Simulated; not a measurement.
Results of a calculation; reference values are marked as such.
All-electron atom: neutral copernicium in [Rn] 5f14 6d10 7s2 (a chosen configuration; the ground configuration is not known).

Level of theory: scalar-relativistic Kohn-Sham, r2SCAN, spin-unpolarised, spherical densities, finite nucleus; meta-GGA in the generalised Kohn-Sham scheme; Fermi nuclear charge, rms radius 6.07 fm (estimated from 0.836 A^(1/3) + 0.57 fm) (a radial shooting solver on a logarithmic mesh with Libxc functionals).

Energy parts (Ry):
| part | energy |
|---|---|
| total | -93830.3714 |
| kinetic | 124173.8566 |
| electron-nucleus | -250084.0506 |
| Hartree | 33444.0030 |
| exchange-correlation | -1364.1804 |

Orbitals (lengths in bohr, moments of r in powers of bohr; <r^-3> diverges for s and p1/2):
| orbital | occ. | eigenvalue (Ry) | <r^4> | <r^-3> |
|---|---|---|---|---|
| 1s | 2 | -14136.55 | 6.225e-08 | - |
| 2s | 2 | -2880.726 | 7.571e-06 | - |
| 2p | 6 | -2164.233 | 9.221e-06 | 116200 |
| 3s | 2 | -773.0334 | 0.0002696 | - |
| 3p | 6 | -581.5027 | 0.0004016 | 30640 |
| 3d | 10 | -464.8561 | 0.0003253 | 2680 |
| 4s | 2 | -221.0408 | 0.005029 | - |
| 4p | 6 | -158.9716 | 0.008178 | 8909 |
| 4d | 10 | -114.4055 | 0.009992 | 735.6 |
| 4f | 14 | -73.08592 | 0.009117 | 172.1 |
| 5s | 2 | -57.03707 | 0.07384 | - |
| 5p | 6 | -36.55495 | 0.1343 | 2509 |
| 5d | 10 | -20.31526 | 0.2305 | 184.0 |
| 6s | 2 | -10.10169 | 1.314 | - |
| 5f | 14 | -5.41131 | 0.5765 | 31.41 |
| 6p | 6 | -4.60026 | 3.459 | 494.2 |
| 7s | 2 | -0.70656 | 72.06 | - |
| 6d | 10 | -0.61789 | 23.51 | 19.55 |

The highest occupied level is 6d at -8.407 eV. Summed over all electrons, <r^2> = 77.53 bohr^2, which gives a Langevin (diamagnetic) susceptibility term of -61.4 x 10^-6 cm^3/mol. The density falls to 0.001 e/bohr^3 at r = 4.27 bohr. The electron density at the nucleus is 4.052e+07 e/bohr^3 (large components only).

Run time: the run behind this took 0.22 s on one thread (processor not recorded).
